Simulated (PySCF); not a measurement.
# Ionisation energy of Hs⁶⁷⁺ by level of theory

Hs⁶⁷⁺ [Kr] 4d5 (6S) → Hs⁶⁸⁺ [Kr] 4d4 (5D), as a difference of total energies. All numbers are calculated (PySCF 2.14, no relativity, point nucleus, in an uncontracted even-tempered set (17 s from 11 bohr⁻², ratio 2.5; 11 p from 15 bohr⁻², ratio 2.5; 8 d from 15 bohr⁻², ratio 2.5; 4 f from 65 bohr⁻², ratio 2.7; 3 g from 97 bohr⁻², ratio 2.7)). Correlated levels: outer shells: [Ar] 3d10 frozen; virtual orbitals above 40 to 60 times the deepest correlated orbital energy dropped. The calculations carry no spin-orbit coupling.

```csv
method,ionisation energy (eV)
UHF,4815.7
LDA,4814.9
PBE,4814.9
PBE0,4815.6
r2SCAN,4816.1
M06-2X,4817.4
BHandHLYP,4815.8
MP2 (outer shells),4814.9
SCS-MP2 (outer shells),4814.6
```

Spin-orbit coupling is strong in these open shells (close to jj coupling). The scalar numbers leave it out and a first-order estimate fails, so it can dominate the gap to the real levels.

All relativistic terms are absent from these numbers, so their closeness to the reference says little about the methods.

For comparison: 4790 ± 40 eV (theoretical estimate listed by NIST; NIST Atomic Spectra Database, ionization energies).
